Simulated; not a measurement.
Results of a calculation; reference values are marked as such.
Dynamic dipole polarisability and lines of the rutherfordium ion Rf2+, [Rn] 5f14 7s2. Level of theory: scalar-relativistic Kohn-Sham, exchange-only LDA, spin-polarised, spherical densities, finite nucleus; Fermi nuclear charge, rms radius of each element as measured or else 0.836 A^(1/3) + 0.57 fm (a radial shooting solver on a logarithmic mesh with Libxc functionals). Time-dependent linear response with the Hartree and adiabatic exchange-only LDA kernel, continuum included through the Sternheimer equations, no spin-orbit coupling, so fine structure and intercombination lines are absent. Lines are the poles of the dipole polarisability below minus the highest occupied eigenvalue, found on a grid refined at the orbital gaps; the lowest seven at most are given, and weak or close lines can be missed. The first line takes the name of the lowest orbital gap if no other gap lies below it; otherwise a line is named after a gap within 0.6 % of it, if that gap stands alone.

photon energy (eV)  alpha (bohr^3)
0                            28.02
0.961                        28.33
2.883                        31.10
4.804                        39.19
6.726                        68.65
8.648                       -409.8
10.570                      -33.77
12.492                      -12.45
14.413                       16.64
16.335                     -0.3441
18.257                       10.41

Lines (eV, oscillator strength): 8.419 (147.3 nm, 7s-7p), f = 2.19; 14.460 (85.74 nm, 7s-8p), f = 0.0395; 16.602 (74.68 nm, 7s-9p), f = 0.00219. Higher lines, where found, are left out when the end of the mesh affects them. Those listed give 82 % of the static polarisability (sum of f/w^2). Orbital energy gaps for comparison: 7s-7p 7.499 eV; 7s-8p 14.443 eV; 7s-9p 16.606 eV; 5f-6d 17.500 eV. At laser wavelengths: 1550 nm 28.23, 1064 nm 28.47, 780 nm 28.88, 532 nm 29.95, 355 nm 32.84, 266 nm 38.25, 193 nm 60.14 bohr^3.

Timing: the calculation behind this took 23 s of wall time on one thread (processor not recorded).
